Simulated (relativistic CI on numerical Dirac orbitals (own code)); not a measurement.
## What each ingredient does to the levels of No²⁹⁺

Base calculation: Dirac-Coulomb-Breit CI, separate exchange-only KLI orbitals for each configuration, a model potential for QED, unscaled Slater integrals.

Configuration list (outside the closed core [Kr] 4d10 4f14): 5s²5p⁶5d⁵, 5s²5p⁶5d⁴5f, 5s²5p⁵5d⁶, 5s²5p⁶5d⁴6s, 5s²5p⁶5d⁴5g, 5s5p⁶5d⁶, 5s²5p⁵5d⁵5f, 5s²5p⁶5d⁴6p, 5s²5p⁶5d³5f6s, 5s²5p⁵5d⁵5g, 5s5p⁶5d⁵5f, 5s²5p⁶5d³6s6p, 5s²5p⁶5d⁴6d, 5s²5p⁶5d⁴7s, 5s²5p⁶5d³6s², 5s²5p⁶5d²5f6s², 5s²5p⁶5d²5g6s², 5s²5p⁵5d³5f6s², 5p⁶5d⁷, 5p⁵5d⁸, 5p⁵5d⁷5f. Double excitations out of closed p, d and f shells are left out; levels of such configurations are missing from the list, as are those of other unlisted configurations, and high levels can miss mixing partners. These lack a partner that the ground configuration has and come out too high: 5s²5p⁵5d⁵5g.

Variants: (1) valence Slater integrals scaled by 0.9. Shifts of the energy above 5s²5p⁶5d⁵ ²D5/2, in cm⁻¹, for the lowest level and the first level of each name with at least 55 % of one term (blank where a level changes its place among those of its configuration and J or its character, or is not in the variant):

```tsv
Level	Base	Δ(1)
5s²5p⁶5d⁵ ²D5/2	0	0
5s²5p⁶5d⁵ ²D3/2	242138	-6607
5s²5p⁶5d⁵ ⁴G9/2	327052	+1089
5s²5p⁶5d⁵ ²I13/2	336125	+340
5s²5p⁶5d⁵ ⁴D1/2	336367	+296
5s²5p⁶5d⁵ ²G7/2	362128	-2240
5s²5p⁶5d⁵ ⁴F5/2	368289	-3173
5s²5p⁶5d⁵ ²P3/2	435718	-9726
5s²5p⁵5d⁶ ⁴H°13/2	1388014	+6021
5s²5p⁵5d⁶ ⁴I°15/2	1415350	+3226
```

At this charge energies of transitions that change n are usually good to better than 1 %, and those within a shell (Δn = 0) to a few per cent. Terms inside the open d or f shell come out 10 to 20 % too wide with unscaled integrals.

Ionisation energy from the two ground configurations alone: base 874.649 eV. The NIST ASD value (theoretical) is 875 eV.

LS names give the leading component of a level, which can be under half, so a name can repeat, a term be missing and a line seem to break the LS rules.

Two timed runs behind this needed 21 s of wall time each, on one thread of Arm Neoverse V1. The hosts were shared with other jobs.
